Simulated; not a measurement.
Reactions of C2H7FOSi, SMILES `C[SiH2]OCF`.

Calculated with an electronic-structure code (gas phase, PBE0-D4/def2-TZVP geometries, no zero-point term in ΔE). CCSD(T)/CBS is the MP2 limit (def2-TZVPP, def2-QZVPP) plus CCSD(T) − MP2 in def2-TZVPP, frozen cores. This one scheme is used for every species, atoms too. For atomizations the MP2-based limit and the directly extrapolated one differ by several kJ/mol either way, and by 10 to 25 for some Ge, Se and Sn compounds, so smaller differences from it don't rank the levels. No spin–orbit coupling; open shells (•) take unrestricted orbitals. Spin–orbit coupling would lower the free atoms: a little for C, F, O, Si. def2 core potentials past Kr. For Ga, Te outer-core shells are correlated without core-valence functions, so the limit isn't a true one: a few kJ/mol of doubt a bond, and 10 to 20 or more in all where bonds break to atoms. Scalar relativity is left out up to krypton. One conformer a species, not always the lowest.

```
                                                     reaction  CCSD/CBS(def2) (eV)  CCSD(T)/CBS(def2) (eV)
                      `C[SiH2]OCF` + NH₃ → `NCF` + `C[SiH2]O`                -0.16                   -0.15
                                `C[SiH2]OCF` → `C[SiH2]C(O)F`                 1.23                    1.21
                   `C[SiH2]OCF` → 2 C• + F• + 7 H• + O• + Si•                45.70                   46.28
`C[SiH2]OCF` + `B[CH2][GaH2]` → `C[SiH2][CH2][GaH2]` + `BOCF`                -0.18                   -0.19
                                  `C[SiH2]OCF` → `COC[SiH2]F`                 0.20                    0.20
                                  `C[SiH2]OCF` → `FCCO[SiH3]`                 0.78                    0.79
                    `C[SiH2]OCF` + `BS` → `BS[SiH2]C` + `OCF`                 0.40                    0.37
      `C[SiH2]OCF` + `C=CC[TeH]` → `C[SiH2][TeH]` + `C=CCOCF`                 0.75                    0.76
                      `C[SiH2]OCF` + H₂O → `O[SiH2]OCF` + CH₄                -1.11                   -1.09
              `C[SiH2]OCF` + `S=CS` → `C[SiH2]C(=S)S` + `OCF`                 0.88                    0.83
```

Largest T1 diagnostic: 0.018, for `S=CS`.

Wall-clock times of runs on species here (3 to 13 atoms): PBE0-D4/def2-TZVPP single point (21 runs), 0.2 to 7 s each; PBE0-D4/def2-TZVP relaxation (21 runs), 0.8 s to 2.8 min each; MP2/def2-QZVPP single point (16 runs), 4.3 to 56 s each; CCSD(T)/def2-TZVPP single point (21 runs), 0.3 s to 7.5 min each. They ran on 2 to 4 threads of various AMD EPYC, Arm Neoverse and Intel Xeon processors (where recorded). Some hosts were shared, so the times are rough. The program was a development build.
